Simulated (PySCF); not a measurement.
**How methods differ on the excitation energy of Po**

Po [Xe] 4f14 5d10 6s2 6p4 (3P) → Po [Xe] 4f14 5d10 6s2 6p3 6d1 (5D), as a difference of total energies. All numbers are calculated (PySCF 2.14, a scalar-relativistic core potential, in aug-cc-pVQZ-PP with one added diffuse shell each of s, p, d, f, g type with ECP60MDF (8s8p6d4f3g, 117 functions)). Correlated levels: valence: 5s2 5p6 5d10 frozen. The calculations carry no spin-orbit coupling.

```tsv
method	excitation energy (eV)
UHF	5.492
LDA	6.258
PBE	5.951
PBE0	6.038
r2SCAN	6.101
CAM-B3LYP	6.439
MP2 (valence)	6.049
SCS-MP2 (valence)	6.214
```

**Question.** Estimate what wB97M-V gives.

**Answer.** 6.311 eV, closest to LDA among the rows shown.

**Question.** Estimate what B2PLYP gives.

**Answer.** 6.230 eV, closest to SCS-MP2 (valence) among the rows shown.

Spin-orbit coupling is strong in these open shells (close to jj coupling). The scalar numbers leave it out and a first-order estimate fails, so it can dominate the gap to the real levels.

The promoted electron is Rydberg-like, and one or two diffuse shells describe it only roughly, which tends to raise the upper state.
